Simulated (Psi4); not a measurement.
Psi4 input (wB97X-D/6-31G*):

```
memory 1500 MB

molecule {
0 1
F     0.49065300    0.33242800   -1.27118100
H     0.09685300    0.12889200   -0.43710100
O    -0.50155700   -0.26962000    1.09288300
H    -0.39575300   -1.19933900    1.32351200
H    -0.10452400    0.23555300    1.81116200
symmetry c1
no_reorient
no_com
}

set {
  basis 6-31G*
  reference rks
  scf_type pk
  dft_radial_points 99
  dft_spherical_points 590
  e_convergence 1e-8
  d_convergence 1e-7
  maxiter 150
}

e = energy('wb97x-d')
print_out(f'\nFINAL {e:.10f} DIPOLE {variable("CURRENT DIPOLE")[0]:.6f} {variable("CURRENT DIPOLE")[1]:.6f} {variable("CURRENT DIPOLE")[2]:.6f}\n')
```

Output:

```
   => Loading Basis Set <=

    Name: 6-31G*
    Role: ORBITAL
    Keyword: BASIS
    atoms 1      entry F          line   162 file 6-31gs.gbs
    atoms 2, 4-5 entry H          line    44 file 6-31gs.gbs
    atoms 3      entry O          line   145 file 6-31gs.gbs

   => WB97X-D: Empirical Dispersion <=

    Chai and Head-Gordon Dispersion Correction
    Chai, J.-D.; Head-Gordon, M. (2010), J. Chem. Phys., 132: 6615-6620

        s6 =       1.000000

         ---------------------------------------------------------
                                   SCF
               by Justin Turney, Rob Parrish, Andy Simmonett
                          and Daniel G. A. Smith
                              RKS Reference
         ---------------------------------------------------------

  ==> Geometry <==

    Molecular point group: c1
    Full point group: C1

    Geometry (in Angstrom), charge = 0, multiplicity = 1:

       Center              X                  Y                   Z               Mass
    ------------   -----------------  -----------------  -----------------  -----------------
         F            0.490653000000     0.332428000000    -1.271181000000    18.998403162730
         H            0.096853000000     0.128892000000    -0.437101000000     1.007825032230
         O           -0.501557000000    -0.269620000000     1.092883000000    15.994914619570
         H           -0.395753000000    -1.199339000000     1.323512000000     1.007825032230
         H           -0.104524000000     0.235553000000     1.811162000000     1.007825032230

  Running in c1 symmetry.

  Rotational constants: A =     10.94119  B =      0.25001  C =      0.24686 [cm^-1]
  Rotational constants: A = 328008.76874  B =   7495.11073  C =   7400.78212 [MHz]
  Nuclear repulsion =   34.643227656729948

  Charge       = 0
  Multiplicity = 1
  Electrons    = 20
  Nalpha       = 10
  Nbeta        = 10

  ==> Algorithm <==

  SCF Algorithm Type is PK.
  DIIS enabled.
  MOM disabled.
  Fractional occupation disabled.
  Guess Type is SAD.
  Energy threshold   = 1.00e-08
  Density threshold  = 1.00e-07
  Integral threshold = 1.00e-12

  ==> Primary Basis <==

  Basis Set: 6-31G*
    Blend: 6-31G*
    Number of shells: 18
    Number of basis functions: 36
    Number of Cartesian functions: 36
    Spherical Harmonics?: false
    Max angular momentum: 2

  ==> DFT Potential <==

   => LibXC <=

    Version 7.1.2
    S. Lehtola, C. Steigemann, M. J. T. Oliveira, and M. A. L. Marques,  SoftwareX 7, 1–5 (2018) (10.1016/j.softx.2017.11.002)

   => Composite Functional: WB97X-D <=

    wB97X-D Hyb-GGA Exchange-Correlation Functional

    J.-D. Chai and M. Head-Gordon,  Phys. Chem. Chem. Phys. 10, 6615–6620 (2008) (10.1039/B810189B)

    Deriv               =              1
    GGA                 =           TRUE
    Meta                =          FALSE

    Exchange Hybrid     =           TRUE
    MP2 Hybrid          =          FALSE

   => Exchange-Correlation Functionals <=

    1.0000   wB97X-D range-separated functional

   => Exact (HF) Exchange <=

    0.7780            HF,LR [omega = 0.2000]
    0.2220               HF

   => LibXC Density Thresholds  <==

    XC_HYB_GGA_XC_WB97X_D:  1.00E-14

   => Molecular Quadrature <=

    Radial Scheme          =       TREUTLER
    Pruning Scheme         =           NONE
    Nuclear Scheme         =       TREUTLER

    Blocking Scheme        =         OCTREE
    BS radius alpha        =              1
    Pruning alpha          =              1
    Radial Points          =             99
    Spherical Points       =            590
    Total Points           =         281124
    Total Blocks           =           2100
    Max Points             =            256
    Max Functions          =             36
    Weights Tolerance      =       1.00E-15

  ==> Integral Setup <==

  Using in-core PK algorithm.
   Calculation information:
      Number of atoms:                   5
      Number of AO shells:              18
      Number of primitives:             42
      Number of atomic orbitals:        36
      Number of basis functions:        36

      Integral cutoff                 1.00e-12
      Number of threads:                 1

  Performing in-core PK
  Using 666333 doubles for integral storage.
  We computed 13989 shell quartets total.
  Whereas there are 14706 unique shell quartets.

  Computing range-separated integrals for PK
  We computed 13989 wK shell quartets total.
  Whereas there are 14706 wK unique shell quartets.

  ==> DiskJK: Disk-Based J/K Matrices <==

    J tasked:                  Yes
    K tasked:                  Yes
    wK tasked:                 Yes
    Omega:               2.000E-01
    Schwarz Cutoff:          1E-12


  Cached 100.0% of DFT collocation blocks in 0.257 [GiB].

  Minimum eigenvalue in the overlap matrix is 7.4877200622E-03.
  Reciprocal condition number of the overlap matrix is 1.5583606159E-03.
    Using symmetric orthogonalization.

  ==> Pre-Iterations <==

  SCF Guess: Superposition of Atomic Densities via on-the-fly atomic UHF (no occupation information).

   -------------------------
    Irrep   Nso     Nmo
   -------------------------
     A         36      36
   -------------------------
    Total      36      36
   -------------------------

  ==> Iterations <==

                        Total Energy        Delta E     RMS |[F,P]|

   @RKS iter SAD:  -176.19726917371830   -1.76197e+02   0.00000e+00
   @RKS iter   1:  -176.66525801964485   -4.67989e-01   1.73601e-02 ADIIS/DIIS
   @RKS iter   2:  -176.68265635086684   -1.73983e-02   1.70365e-02 ADIIS/DIIS
   @RKS iter   3:  -176.80198506171567   -1.19329e-01   6.96821e-04 ADIIS/DIIS
   @RKS iter   4:  -176.80216992535549   -1.84864e-04   4.50223e-04 ADIIS/DIIS
   @RKS iter   5:  -176.80225451117576   -8.45858e-05   7.51762e-05 DIIS
   @RKS iter   6:  -176.80225761476444   -3.10359e-06   9.41242e-06 DIIS
   @RKS iter   7:  -176.80225773053465   -1.15770e-07   1.10376e-06 DIIS
   @RKS iter   8:  -176.80225773331222   -2.77757e-09   1.88081e-07 DIIS
   @RKS iter   9:  -176.80225773337528   -6.30678e-11   2.95333e-08 DIIS
  Energy and wave function converged.

  ==> Post-Iterations <==

   Electrons on quadrature grid:
      Ntotal   =   20.0000000156 ; deviation = 1.558e-08

    Orbital Energies [Eh]
    ---------------------

    Doubly Occupied:

       1A    -24.730242     2A    -19.317255     3A     -1.212935
       4A     -1.153918     5A     -0.663905     6A     -0.579934
       7A     -0.500813     8A     -0.434986     9A     -0.414839
      10A     -0.413668

    Virtual:

      11A      0.121682    12A      0.211048    13A      0.313524
      14A      0.829584    15A      0.884801    16A      0.930416
      17A      0.945287    18A      1.107931    19A      1.110974
      20A      1.221865    21A      1.319755    22A      1.328526
      23A      1.350278    24A      1.742683    25A      1.770185
      26A      1.772757    27A      1.940164    28A      1.941019
      29A      1.994899    30A      2.005235    31A      2.005241
      32A      2.321292    33A      2.627958    34A      2.983160
      35A      3.701146    36A      4.258648

    Final Occupation by Irrep:
              A
    DOCC [    10 ]
    NA   [    10 ]
    NB   [    10 ]

  @RKS Final Energy:  -176.80225773337528

   => Energetics <=

    Nuclear Repulsion Energy =             34.6432276567299482
    One-Electron Energy =                -314.4020635377339659
    Two-Electron Energy =                 117.1185650952868400
    DFT Exchange-Correlation Energy =     -14.1612590511899779
    Empirical Dispersion Energy =          -0.0007278964681692
    VV10 Nonlocal Energy =                  0.0000000000000000
    Total Energy =                       -176.8022577333753134

Computation Completed

Properties will be evaluated at   0.000000,   0.000000,   0.000000 [a0]

Properties computed using the SCF density matrix

 Multipole Moments:

 ------------------------------------------------------------------------------------
     Multipole            Electronic (a.u.)      Nuclear  (a.u.)        Total (a.u.)
 ------------------------------------------------------------------------------------

 L = 1.  Multiply by 2.5417464519 to convert [e a0] to [Debye]
 Dipole X            :         -0.0557470           -0.0000057           -0.0557527
 Dipole Y            :         -0.5592541           -0.0000038           -0.5592579
 Dipole Z            :          1.6788762            0.0000151            1.6788914
 Magnitude           :                                                    1.7704672

 ------------------------------------------------------------------------------------

FINAL -176.8022577334 DIPOLE -0.055753 -0.559258 1.678891

*** Psi4 exiting successfully. Buy a developer a beer!
```

The geometry given is a B3LYP-D3(BJ)/def2-TZVP minimum.
